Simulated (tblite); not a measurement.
Input of a run (GFN2-xTB geometry optimisation, gas phase (tblite 0.8.0)), started from a force field or distance geometry:
```
{"job": {"kind": "relax", "xc": "GFN2-xTB", "basis": "xTB"}, "charge": 0, "multiplicity": 1}
C      3.257900     0.478300     0.364900
N      3.418400    -0.742000    -0.358500
C      2.425900    -1.440900    -0.735100
C      1.089200    -0.942900    -0.449400
C     -0.014900    -0.552400    -0.207000
C     -1.357800    -0.068500     0.031900
Si    -1.483600     1.478000     1.083000
C     -2.256100    -0.133100    -1.188900
C     -2.532500    -0.970500     0.041600
F     -2.297400    -2.303600    -0.121200
H      2.486000     1.136800    -0.078400
H      3.030100     0.304700     1.437300
H      4.231300     1.024500     0.317700
H      2.565500    -2.376500    -1.287500
H     -1.130600     1.239100     2.479900
H     -2.866400     1.970400     0.961000
H     -0.555600     2.447500     0.449900
H     -1.849200    -0.729100    -2.040300
H     -2.761000     0.822200    -1.365600
H     -3.404300    -0.631300     0.661700
```

Output (eV, eV/Å):
```
step      E/eV     max force
  0    -798.47947    2.254
  1    -798.57651    4.531
  2    -798.75917    0.931
  3    -798.82048    0.637
  4    -798.86093    0.496
  5    -798.87470    0.369
  6    -798.88720    0.306
  7    -798.89267    0.210
  8    -798.89830    0.196
  9    -798.90409    0.165
 10    -798.90803    0.164
 11    -798.91120    0.153
 12    -798.91389    0.130
 13    -798.91646    0.120
 14    -798.91874    0.106
 15    -798.92088    0.115
 16    -798.92292    0.085
 17    -798.92475    0.095
 18    -798.92619    0.089
 19    -798.92735    0.080
 20    -798.92862    0.085
 21    -798.93035    0.100
 22    -798.93234    0.100
 23    -798.93401    0.087
 24    -798.93511    0.081
 25    -798.93595    0.072
 26    -798.93688    0.078
 27    -798.93799    0.079
 28    -798.93915    0.095
 29    -798.94024    0.081
 30    -798.94129    0.083
 31    -798.94233    0.087
 32    -798.94319    0.066
 33    -798.94380    0.053
 34    -798.94429    0.062
 35    -798.94484    0.064
 36    -798.94544    0.057
 37    -798.94595    0.044
 38    -798.94638    0.048
 39    -798.94686    0.064
 40    -798.94746    0.067
 41    -798.94809    0.055
 42    -798.94858    0.042
 43    -798.94895    0.044
 44    -798.94933    0.047
 45    -798.94985    0.058
 46    -798.95049    0.071
 47    -798.95115    0.065
 48    -798.95172    0.048
 49    -798.95222    0.055
 50    -798.95271    0.053
 51    -798.95318    0.043
 52    -798.95358    0.042
 53    -798.95392    0.039
 54    -798.95424    0.048
 55    -798.95462    0.049
 56    -798.95508    0.050
 57    -798.95555    0.048
 58    -798.95594    0.064
 59    -798.95626    0.034
 60    -798.95655    0.037
 61    -798.95672    0.037
 62    -798.95698    0.038
 63    -798.95731    0.045
 64    -798.95780    0.064
 65    -798.95842    0.069
 66    -798.95909    0.056
 67    -798.95969    0.047
 68    -798.96030    0.058
 69    -798.96098    0.088
 70    -798.96187    0.113
 71    -798.96300    0.083
 72    -798.96454    0.103
 73    -798.96502    0.081
 74    -798.96610    0.079
 75    -798.96696    0.056
 76    -798.96781    0.085
 77    -798.96860    0.057
 78    -798.96931    0.068
 79    -798.97008    0.068
 80    -798.97079    0.074
 81    -798.97135    0.048
 82    -798.97163    0.075
 83    -798.97186    0.047
 84    -798.97205    0.035
 85    -798.97228    0.031
 86    -798.97245    0.029
 87    -798.97258    0.026
 88    -798.97268    0.030
 89    -798.97279    0.029
 90    -798.97291    0.025
 91    -798.97306    0.035
 92    -798.97321    0.035
 93    -798.97336    0.027
 94    -798.97348    0.028
 95    -798.97357    0.031
 96    -798.97366    0.032
 97    -798.97375    0.022
 98    -798.97386    0.015
 99    -798.97389    0.016
100    -798.97394    0.013
101    -798.97397    0.013
102    -798.97400    0.013
103    -798.97404    0.018
104    -798.97407    0.017
105    -798.97408    0.037
106    -798.97410    0.013
107    -798.97411    0.013
108    -798.97413    0.008
```

Question: Summarise the run.

Answer: The energy falls by 11.4 kcal/mol over 108 L-BFGS steps, the largest force on an atom goes from 2.25 to 0.008 eV/Å, and the atoms move by 0.330 Å rms after alignment. Among the bonds, C3–C4 and C9–H20 change most and about equally (-0.039 to -0.038 Å). Bonds longer at the end by more than 0.005 Å: 3 of 20; shorter: 13. Among the angles that change most is F10–C9–H20, from 119.7° to 109.8°. Among the dihedrals that turn most is H11–C1–N2–C3, from -46° to 1°. The energy never rose by more than 1e-5 eV on the way. The first step brought 20 % of the lowering.

Question: What are the final bond lengths?

Answer: C1–N2 1.429 Å, N2=C3 1.264 Å, C3–C4 1.417 Å, C4≡C5 1.207 Å, C5–C6 1.423 Å, C6–Si7 1.898 Å, C6–C8 1.521 Å, C8–C9 1.484 Å, C9–F10 1.361 Å, C6–C9 1.509 Å, C1–H11 1.098 Å, C1–H12 1.091 Å, C1–H13 1.091 Å, C3–H14 1.086 Å, Si7–H15 1.461 Å, Si7–H16 1.464 Å, Si7–H17 1.462 Å, C8–H18 1.080 Å, C8–H19 1.079 Å, C9–H20 1.084 Å. Numbering counts from 1 in the input's order; the species is `C/N=C\C#C[C@@]1([SiH3])C[C@H]1F`.

Time: 1.7 s wall. Hardware: one thread of an Arm Neoverse N1, no GPU, shared host.

Its lowest GFN2-xTB frequency is 13 cm⁻¹, too small to tell a flat minimum from a shallow saddle.

All values are computed, not measured.
